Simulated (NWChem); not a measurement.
```csv
,SMILES,formula,geometry optimised at
A,[CH3][Sn][OH],"CH4OSn, singlet",PBE0/def2-SVP
B,[NH]=[W](=[NH])([OH])[F],WN2H3OF,PBE0/def2-SVP
C,[O]=[Mo](=[S])([Cl])[Cl],MoSOCl2,PBE0/def2-SVP
D,FC(F)(F)[SiH3],CH3F3Si,PBE-D3(BJ)/def2-SVP
```

Q: Rank by dipole moment, lowest first, as NWChem gives it at B3LYP/def2-SVP; def2 core potentials past Kr. Flexible species stand in one conformer each, which need not be the lowest.

A: C (0.87 D), A (1.49 D), D (1.99 D), B (3.33 D)
